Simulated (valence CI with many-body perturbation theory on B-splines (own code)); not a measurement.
## Cf XXXV: calculated level list

Level of theory: relativistic CI+MBPT: four valence electrons over a frozen Dirac-Fock core [Kr] 4d10 4f14, radial functions for each j: 9 s, 9 p, 8 d, 6 f, 3 g, 1 h, with the one-electron correlation potential Σ1 (screened to all orders), the two-electron term Σ2, the three-electron term Σ3, Breit, model QED; selected single and double excitations, second order for the rest, scaled by the run's own slope (own B-spline code, finite nucleus).

No measured spectrum was set against this ion. As an estimate, large intervals hold to a few tenths of a per cent, small ones and those within an open d or f shell to about a per cent. The list stops below the first excitations out of the core.

Levels 1 to 7 of 7, with energies above the lowest level, (5s^2 5p1/2^2) J=0. "Leading %" is the weight of the configuration and term that name the level; weights of strongly mixed levels are sums over their largest components and can fall short, so below about 35 % the name and the second component can differ from the true leading terms, or belong to a minority configuration. In the jj column 3d3/2^4 stands for four electrons in 3d with j = 3/2. Lifetimes count E1, E2, E3, M1 and M2 decay at the calculated energies, and are blank where another channel may lead or the interval is too uncertain; long ones can be off by a factor of two.

```csv
No.,Configuration,Term,J,E (cm⁻¹),Leading %,Leading jj,g,Lifetime
1,5s²5p²,³P,0,0,69,5s^2 5p1/2^2 (100 %),,
2,5s²5p²,³P,1,843510,100,5s^2 5p1/2 5p3/2 (100 %),1.498,145 ns
3,5s²5p²,¹D,2,866910,64,5s^2 5p1/2 5p3/2 (100 %),1.173,909 ns
4,5s5p³,³P°,2,1483000,47,5s 5p1/2^2 5p3/2 (98 %),1.539,38.6 ps
5,5s5p³,³D°,1,1560600,33,5s 5p1/2^2 5p3/2 (96 %),1.106,1.61 ps
6,5s²5p²,³P,2,1729100,64,5s^2 5p3/2^2 (99 %),1.322,49.3 ns
7,5s²5p²,¹S,0,1780200,68,5s^2 5p3/2^2 (99 %),,44.5 ns
```

The ionisation energy to 5s²5p ²P°1/2 of the next ion comes out as 1260.6 eV (NIST: 1250 ± 60 eV (theoretical)). All 7 levels together are meant to be complete up to 1826700 cm⁻¹.

Cost: the run behind this took 85 s of wall time on one thread of Intel Xeon Platinum 8559C (Emerald Rapids). The host was shared with other jobs.
